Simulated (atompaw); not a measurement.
Building the PAW (atompaw) potential for Be (LDA (PW92), scalar-relativistic).

Be, PAW, made with atompaw 4.2.0.5 (LDA (PW92), scalar-relativistic). Core [He], reference 2s1 2p1. Waves: 2s (bound): rc 2.35 bohr; 2s channel at 1.05 Ry: rc 2.35 bohr; 2p (bound): rc 3.00 bohr; 2p channel at 5.05 Ry: rc 3.00 bohr; 3d channel at -0.15 Ry: rc 3.00 bohr; 3d channel at 0.55 Ry: rc 2.50 bohr. Local part: bessel scheme, radius 2.15 bohr. Core correction: smooth core density matched at 2.90 bohr. Augmentation charge: besselshape compensation charge, radius 2.45 bohr; PAW radius 3.00 bohr; waves and projectors: custom rrkj gramschmidtortho.

All-electron outer shells of the reference configuration (LDA (PW92), scalar-relativistic, ld1.x):

```
shell  level (eV)  outermost node (bohr)  outermost maximum (bohr)
   1s     -106.25                      –                      0.27
   2s       -6.14                   0.60                      2.02
   2p       -2.60                      –                      2.23
```

**Question.** Is a potential produced?

**Answer.** No. atompaw 4.2.0.5 stopped with "atompaw: The overlap operator has at least one negative eigenvalue!": the overlap operator built from these waves and projectors is not positive definite.

Timing: the atompaw run behind this lasted 0.22 s of wall time on one thread (processor not recorded).
